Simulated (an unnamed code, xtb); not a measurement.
One start, two levels: H8O2Si3 (intended: SMILES O[SiH2][SiH2][SiH2]O), torsions set: O1-Si2-Si3-Si4 = 60 deg, Si2-Si3-Si4-O5 = -60 deg, H6-O1-Si2-Si3 = -120 deg.

```xyz
13

O     -0.3441    -1.8475     1.3995
Si    -0.9194    -1.4991    -0.1792
Si    -0.9830     0.7119    -0.4809
Si     1.0764     1.5372    -0.2319
O      1.6473     1.1843     1.3475
H      0.4754    -2.3841     1.2541
H     -2.2734    -2.0485    -0.3414
H     -0.0231    -2.1020    -1.1770
H     -1.8814     1.3186     0.5122
H     -1.4690     1.0075    -1.8367
H      1.0397     2.9945    -0.4237
H      1.9723     0.9315    -1.2283
H      1.6825     0.1955     1.3857
```
Charge 0, spin multiplicity 1.

With GFN2-xTB as run in xtb the first stationary point (minimum) lies 19.2 kcal/mol below the start; the intended bonds are there; point group C1.

What does PBE0/def2-TZVP, restricted (unnamed code) give from the same start?

The same connectivity: the first stationary point (minimum) lies 13.6 kcal/mol below the start; the intended bonds are there; point group C1.
Distances (Å): O1–Si2 1.674, O1–H6 0.959, Si2–Si3 2.345, Si2–H7 1.490, Si2–H8 1.491, Si3–Si4 2.355, Si3–H9 1.490, Si3–H10 1.490, Si4–O5 1.645, Si4–H11 1.485, Si4–H12 1.492, O5–H13 0.967; angles (°): Si2–O1–H6 117.6, O1–Si2–Si3 104.0, O1–Si2–H7 109.6, O1–Si2–H8 109.7, Si3–Si2–H7 114.5, Si3–Si2–H8 111.9, H7–Si2–H8 107.1, Si2–Si3–Si4 104.6, Si2–Si3–H9 109.0, Si2–Si3–H10 109.3, Si4–Si3–H9 111.8, Si4–Si3–H10 113.4, H9–Si3–H10 108.6, Si3–Si4–O5 108.4 (the first ones only).  Bonds are judged by distance (1.2 times the sum of covalent radii, 1.32 for bridging hydrogen, 1.5 where pieces are held stiffly; atoms across a flat four-ring of two O, N, S or halogen bridges, and doubly bridged s-block atoms, are not joined).
